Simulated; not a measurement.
Reactions of Cl3H2NTi, SMILES `[NH2][Ti]([Cl])([Cl])[Cl]`.

Gas-phase electronic energies from the program, PBE0-D4/def2-TZVP geometries. CCSD(T)/CBS is the MP2 limit (def2-TZVPP, def2-QZVPP) plus CCSD(T) − MP2 in def2-TZVPP, frozen cores. This one scheme is used for every species. Functionals use def2-TZVPP. For Br, Ti outer-core shells are correlated without core-valence functions, which leaves a few kJ/mol of doubt a bond. Scalar relativity is left out up to krypton. One conformer a species, not always the lowest.

```tsv
reaction	PBE-D4 (kJ/mol)
`[NH2][Ti]([Cl])([Cl])[Cl]` + `N[SiH]([SiH3])Cl` → titanium tetrachloride + `N[SiH](N)[SiH3]`	-15
`[NH2][Ti]([Cl])([Cl])[Cl]` + `O[Si](O)(O)S` → `[SH][Ti]([Cl])([Cl])[Cl]` + `N[Si](O)(O)O`	-20
`[NH2][Ti]([Cl])([Cl])[Cl]` + `CC[SiH2]F` → `[CH3][Ti]([Cl])([Cl])[Cl]` + `NC[SiH2]F`	141
`[NH2][Ti]([Cl])([Cl])[Cl]` + HBr → `[Cl][Ti]([Cl])([Cl])[Br]` + NH₃	-75
`[NH2][Ti]([Cl])([Cl])[Cl]` + H₂S → `[SH][Ti]([Cl])([Cl])[Cl]` + NH₃	-23
`[NH2][Ti]([Cl])([Cl])[Cl]` + acetylene → `C#[C][Ti]([Cl])([Cl])[Cl]` + NH₃	48
`[NH2][Ti]([Cl])([Cl])[Cl]` + H₂O → `[OH][Ti]([Cl])([Cl])[Cl]` + NH₃	-54
`[NH2][Ti]([Cl])([Cl])[Cl]` + NH₃ → `[NH2][Ti]([NH2])([Cl])[Cl]` + HCl	79
`[NH2][Ti]([Cl])([Cl])[Cl]` + H₂O → `[NH2][Ti]([OH])([Cl])[Cl]` + HCl	20
`[NH2][Ti]([Cl])([Cl])[Cl]` + `FC1O[SiH2]O1` → `[F][Ti]([Cl])([Cl])[Cl]` + `NC1O[SiH2]O1`	-93
```

(1) Give the CCSD(T)/CBS values in the same order. (Estimate.)

Largest T1 diagnostic: 0.026, for `[SH][Ti]([Cl])([Cl])[Cl]`, so its coupled-cluster energy is less sure.

Results:

(1) Computed: -12, -24, 138, -74, -17, 54, -46, 75, 23, -78 kJ/mol.

Wall-clock times of runs on species here (2 to 12 atoms): PBE-D4/def2-TZVPP single point (24 runs), 0.2 to 6.5 s each on 2 to 4 threads; PBE0-D4/def2-TZVP vibrational analysis (23 runs), 0.8 s to 3.7 min each on 2 to 4 threads, plus one NVIDIA H100 GPU for one of the runs. They ran on various AMD EPYC, Arm Neoverse and Intel Xeon processors (where recorded). Some hosts and some GPUs were shared, and the program was a development build.
